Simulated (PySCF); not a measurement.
PySCF 2.14 output of an unrestricted LDA calculation on a single atom or ion in cc-pVDZ-X2C (9s8p6d4f1g, 100 functions), with scalar relativity by spin-free X2C-1e:

```
SCF conv_tol = 1e-09
number electrons alpha = 50  beta = 48
    P. A. M. Dirac.,  Math. Proc. Cambridge Philos. Soc. 26, 376 (1930)
    F. Bloch.,  Z. Phys. 57, 545 (1929)
    S. H. Vosko, L. Wilk, and M. Nusair.,  Can. J. Phys. 58, 1200 (1980)
cycle= 1 E= -35624.7698256495  delta_E= -0.0211  |g|= 0.209  |ddm|= 0.233
cycle= 2 E= -35624.7623263309  delta_E= 0.0075  |g|= 0.319  |ddm|= 0.275
cycle= 3 E= -35624.7748990612  delta_E= -0.0126  |g|= 0.00801  |ddm|= 0.172
cycle= 4 E= -35624.7749075181  delta_E= -8.46e-06  |g|= 0.000521  |ddm|= 0.00438
cycle= 5 E= -35624.7749075569  delta_E= -3.88e-08  |g|= 1.17e-05  |ddm|= 0.0003
cycle= 6 E= -35624.7749075568  delta_E= 3.64e-11  |g|= 4.09e-07  |ddm|= 1.07e-05
converged SCF energy = -35624.7749075568  <S^2> = 2.0004015  2S+1 = 3.0002677
```

The run itself started from symmetry-adapted Hartree-Fock orbitals and held the occupation by maximum overlap, on a logarithmic radial grid, so the iterations belong to that start.

Task: Which element, charge and spin multiplicity is this?

Result: Md³⁺ (mendelevium, charge +3), multiplicity 3; the state was [Rn] 5f12, one real determinant.

⟨L²⟩ = 24.00 against 30 for a pure H term, so this real determinant mixes terms. Spin-orbit coupling, absent here, splits the open shell strongly.
